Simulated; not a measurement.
A made-up structure of CH2OSi2, singlet:

O1  (0.875, -3.394, 0.506)
Si2  (0.472, -1.753, 0.600)
C3  (0.059, 0.027, 1.098)
Si4  (-0.331, 1.257, -0.305)
H5  (-0.372, 1.029, -1.954)
H6  (-0.702, 2.835, 0.054)
(Å)

It is relaxed with PBE-D4/def2-SVP and then PBE0-D4/def2-TZVP. Atoms count as bonded within 1.22 times the sum of their covalent radii (H–H: 0.88 Å). The end point is not checked to be a true minimum.

Task: Does its bonding change? (Judge from chemistry; the calculation decides.)

Result: Computed: No: no bond forms or breaks.

Where it ends: The first stage lowers the energy by 1.45 eV in 9 steps. It ends as CH₂OSi₂ ([O][Si][C][SiH2]):
```xyz
6
angstrom
O 0.7826 -3.0299 0.4508
Si 0.4216 -1.5650 0.5357
C 0.0503 0.0237 0.9813
Si -0.2958 1.1222 -0.2719
H -0.3331 0.9177 -1.7438
H -0.6255 2.5313 0.0479
```

Labels in which every atom is bracketed show which atoms are joined, not bond orders.

For scale, one of the runs: PBE0-D4/def2-TZVP relaxation, 148 basis functions, launched by `dft run in.yaml --threads 2 --pin off --events-out ev --progress --plain --max-ram 4352MiB`. The run took about 18 s on 2 CPU threads of an Arm Neoverse V2 (shared host).
